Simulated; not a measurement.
Ionisation of the hassium ion Hs+, [Rn] 5f14 6d5 7s2, to [Rn] 5f14 6d5 7s1 as the strength of local exchange is varied. All-electron calculation, scalar-relativistic Kohn-Sham, Slater X-alpha exchange (alpha = 2/3 is LDA exchange), no correlation, spin-unpolarised, spherical densities, finite nucleus; Fermi nuclear charge, rms radius 5.97 fm (estimated from 0.836 A^(1/3) + 0.57 fm). Program: a radial shooting solver on a logarithmic mesh with Libxc functionals.

alpha  E(Hs+) (hartree)  exchange (hartree)  IE (eV)  -e of the level emptied (eV)  <r> of it (bohr)
0.66        -42486.8266           -598.2107   18.727                   14.711 (7s)             2.625
0.667       -42493.2461           -604.6501   18.796                   14.777 (7s)             2.622
0.723       -42544.6377           -656.2363   19.358                   15.310 (7s)             2.596
0.88        -42689.0614           -801.5380   20.979                   16.857 (7s)             2.528
0.91        -42716.7159           -829.4161   21.296                   17.161 (7s)             2.515
0.935       -42739.7755           -852.6755   21.562                   17.416 (7s)             2.504
0.949       -42752.6944           -865.7119   21.712                   17.560 (7s)             2.499
0.965       -42767.4639           -880.6202   21.884                   17.725 (7s)             2.492

NIST Atomic Spectra Database: 18.2 +/- 0.5 eV (semi-empirical). The central value is not met in this range of alpha. Spin polarisation and multiplet splitting are left out, so open shells lie too high by an amount that depends on their filling. Spin-orbit splitting is averaged out at the scalar-relativistic level.

Beside tabulated values, note that spin-unpolarised runs miss the spin-polarisation part of the exchange energy of open shells, and scalar-relativistic runs lack spin-orbit coupling.

Time and hardware: 16 timed runs behind this took 0.23 to 0.24 s of wall time each (median 0.24 s), on one thread (processor not recorded).
